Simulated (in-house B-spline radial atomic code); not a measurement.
Spin-orbit splittings of orbital energies (j = l + 1/2 less j = l - 1/2) and ratios of mean radii (lower j over upper j) along the 19-electron series, configuration [Ar] 3d1. Computed with a B-spline radial code for spherical atoms: Dirac-Hartree-Fock, average of the configuration, finite nuclei.

```
  ion   Z  splitting of 3d (eV)  radius ratio of 3d  splitting of 2p (eV)  radius ratio of 2p  splitting of 3p (eV)  radius ratio of 3p
Po65+  84                142.74              0.9711               2498.57             0.85544                647.62             0.91599
At66+  85                     ?                   ?                     ?                   ?                     ?                   ?
Rn67+  86                     ?                   ?                     ?                   ?                     ?                   ?
Fr68+  87                167.81              0.9688               2958.39             0.84313                771.19             0.90861
Ra69+  88                176.87             0.96801               3127.19             0.83886                816.67             0.90604
Ac70+  89                 186.3             0.96721               3304.41              0.8345                864.46             0.90341
```

Q: Fill in the row of At66+.

A: splitting of 3d (eV): 150.76; radius ratio of 3d: 0.97034; splitting of 2p (eV): 2644.45; radius ratio of 2p: 0.85141; splitting of 3p (eV): 686.78; radius ratio of 3p: 0.91358.

Q: Fill in the row of Rn67+.

A: splitting of 3d (eV): 159.11; radius ratio of 3d: 0.96958; splitting of 2p (eV): 2797.58; radius ratio of 2p: 0.84731; splitting of 3p (eV): 727.92; radius ratio of 3p: 0.91112.

Q: With what power of Z does the column «splitting of 3p (eV)» change over this range?

A: A fit of the logarithm of its size against log Z from Z = 84 to 89 has slope 4.99. An unscreened hydrogenic electron would give 4 at low Z; screening and relativity both raise the apparent power.

Cost: 6 timed runs behind this took 0.44 to 0.83 s of wall time each (median 0.57 s), on one thread (processor not recorded).
